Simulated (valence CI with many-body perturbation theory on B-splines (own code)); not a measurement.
Results of a calculation; reference values are marked as such.
# Hyperfine factors and g values of Rf³⁸⁺

Level of theory: relativistic CI+MBPT: six valence electrons over a frozen Dirac-Fock core [Kr] 4d10 4f14, radial functions for each j: 9 s, 9 p, 8 d, 6 f, 3 g, 1 h, with the one-electron correlation potential Σ1 (screened to all orders), the two-electron term Σ2, the three-electron term Σ3, Breit, model QED; selected single and double excitations, second order for the rest, scaled by the run's own slope (own B-spline code, finite nucleus).

No measured spectrum was set against this ion. As an estimate, large intervals hold to a few tenths of a per cent, small ones and those within an open d or f shell to about a per cent. Among the levels kept, up to 340 cm⁻¹ of a level comes from second order outside the variational space, and about a tenth of that is noise between levels of different J, which matters for small intervals. The list stops below the first excitations out of the core. The start configuration was taken from a lighter ion of the sequence.

A/g_I is the dipole constant over the nuclear g factor μ/I (μ in nuclear magnetons, uniformly magnetised nucleus), B/Q the quadrupole constant per barn. Both hold the static response of the core; the bare values leave it out. Large factors of s and p1/2 electrons are usually good to 5 to 10 %; those of open d and f shells near neutrality can be off by tens of per cent, and small factors of p3/2, d and f electrons come from cancelling terms and can be off by a factor of two or in sign, in half-filled shells by more. B is blank for J = 1/2, where it vanishes, and for nearly pure S terms. Energies count from the lowest level. Levels with J = 0 are left out.

Levels are named by their leading jj configuration (3d3/2^4 stands for four electrons in 3d with j = 3/2), which in mixed levels can hold well under half, so a name can repeat and another be missing.

```tsv
Level	E (eV)	g	A/g_I (MHz)	A/g_I bare	B/Q (MHz/b)	B/Q bare
(5s^2 5p1/2^2 5p3/2^2) J=2	0.00	1.337	53800	49500	9880	9490
(5s^2 5p1/2^2 5p3/2 5d3/2) J=2	141.33	1.048	41700	38800	-2410	-2410
(5s^2 5p1/2^2 5p3/2 5d3/2) J=1	144.09	1.112	37000	34100	-58600	-55400
(5s^2 5p1/2^2 5p3/2 5d3/2) J=3	144.40	1.093	40300	37400	140000	132000
(5s^2 5p1/2 5p3/2^3) J=1	157.00	1.498	-236000	-231000	-65300	-62300
(5s^2 5p1/2 5p3/2^3) J=2	160.22	1.156	344000	331000	-140000	-134000
(5s^2 5p1/2^2 5p3/2 5d5/2) J=4	169.99	1.255	25100	23200	140000	132000
(5s^2 5p1/2^2 5p3/2 5d5/2) J=2	173.15	1.240	19200	18000	-85000	-81500
(5s^2 5p1/2^2 5p3/2 5d5/2) J=3	180.96	1.209	22200	20600	-4140	-4940
(5s^2 5p1/2^2 5p3/2 5d5/2) J=1	183.76	1.056	-27900	-25400	17200	15900
(5s 5p1/2^2 5p3/2^3) J=2	253.21	1.489	809000	777000	-129000	-123000
(5s 5p1/2^2 5p3/2^3) J=1	262.64	1.176	-679000	-658000	-49200	-46900
```

Cost: the run behind this took 8.8 min of wall time on one thread of Intel Xeon at 2.3 GHz. The host was shared, so the time is rough.
